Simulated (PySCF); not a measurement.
Rn+: excitation energy

Rn+ [Xe] 4f14 5d10 6s2 6p5 (2P) → Rn+ [Xe] 4f14 5d10 6s2 6p4 6d1 (high-spin determinant), as a difference of total energies. Computed with PySCF 2.14 in aug-cc-pVTZ-PP with one added diffuse shell each of d, f type with ECP60MDF (6s5p5d3f, 67 functions), with scalar relativity through the core potential. Correlated levels: valence: 5s2 5p6 5d10 frozen. The calculations carry no spin-orbit coupling.

```json
{"method": "UHF", "excitation energy (eV)": "10.804"}
{"method": "MP2 (valence)", "excitation energy (eV)": "11.239"}
{"method": "SCS-MP2 (valence)", "excitation energy (eV)": "11.337"}
{"method": "CCSD (valence)", "excitation energy (eV)": "11.189"}
{"method": "CCSD(T) (valence)", "excitation energy (eV)": "11.172"}
```

Problem. How much does correlation contribute at CCSD(T) (valence)?

Solution. 11.172 − (10.804) = 0.368 eV, measured against UHF.

Spin-orbit coupling is strong in these open shells (close to jj coupling). The scalar numbers leave it out and a first-order estimate fails, so it can dominate the gap to the real levels.

The promoted electron is Rydberg-like, and one or two diffuse shells describe it only roughly, which tends to raise the upper state.

One determinant can mix LS terms or lose the atom's symmetry, so its energy needn't be that of a pure term.
